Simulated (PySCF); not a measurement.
Constitutional and geometric isomers with formula CH8Si3. All species are isolated molecules in the gas phase. One relaxed conformer stands for each flexible species; it need not be the lowest. Strings in code marks are SMILES.

Calculation: PySCF with PBE-D3(BJ)/def2-TZVP // PBE0-D3(BJ)/def2-TZVP. Delta-SCF ions had no search for a lower state. Excitations are Tamm–Dancoff values on a coarser integration grid. The basis has no diffuse functions, so Rydberg states are missing or too high.

```
species                                          vertical ionisation energy (Delta-SCF) (eV)  dipole moment (D)  T1 excitation (TDA) (eV)
-----------------------------------------------  -------------------------------------------  -----------------  ------------------------
`[SiH3][Si](=C)[SiH3]`                                                                  8.41                  …                      2.40
`C=[SiH][SiH2][SiH3]` (C–Si–Si–Si torsion 111°)                                         8.34                  –                      2.46
`C1[SiH2][SiH2][SiH2]1`                                                                 8.82               0.65                      4.17
`C/[SiH]=[SiH]\[SiH3]`                                                                  7.48                  …                      1.88
```

**Question.** Some entries are withheld; supply them.

**Answer.** 
- `[SiH3][Si](=C)[SiH3]`, dipole moment (D): 0.40
- `C/[SiH]=[SiH]\[SiH3]`, dipole moment (D): 1.38
